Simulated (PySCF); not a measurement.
Constitutional and geometric isomers with formula CH3B3. Isolated molecules, 0 K electronic values unless said otherwise. One relaxed conformer stands for each flexible species; it need not be the lowest. Strings in code marks are SMILES.

The numbers are results of PySCF with PBE-D3(BJ)/def2-TZVP // PBE0-D3(BJ)/def2-TZVP, not measurements. All candidates: neutral, multiplicity 1. Excitations are Tamm–Dancoff values on a coarser integration grid. The basis has no diffuse functions, so Rydberg states are missing or too high.

```yaml
T1 excitation (TDA): 2.04 eV
LUMO: -4.24 eV
HOMO: -6.90 eV
```

Problem. Which member has these values?
(A) `B1B2CB12`
(B) `BC1=BB1`
(C) `B1B2BC12`
(D) `BB1B=C1`

Solution. D, `BB1B=C1`. The others give `BC1=BB1`: 2.45 eV, -3.63 eV, -6.87 eV; `B1B2CB12`: 0.27 eV, -5.13 eV, -5.77 eV; `B1B2BC12`: 3.43 eV, -2.80 eV, -6.64 eV
